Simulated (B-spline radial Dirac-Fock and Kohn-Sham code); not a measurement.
Model: Dirac-Fock energy differences between relaxed states, corrected for Breit and QED terms. Program: an atomic code on a B-spline grid. Free neutral atoms.

Question: Order these X-ray lines by photon energy, lowest first.
A. Cm Lγ3
B. Rb Kβ2'
C. Ac Lβ6
D. Bk Lγ2
E. Te Kα2
F. Bi Lγ5

Answer: C (14594.1 eV), F (14765.6 eV), B (15185.4 eV), A (23318.4 eV), D (23698.2 eV), E (27199.3 eV).

Values without a named source are computed, but for edge energies of neutral atoms, which are taken from tables.
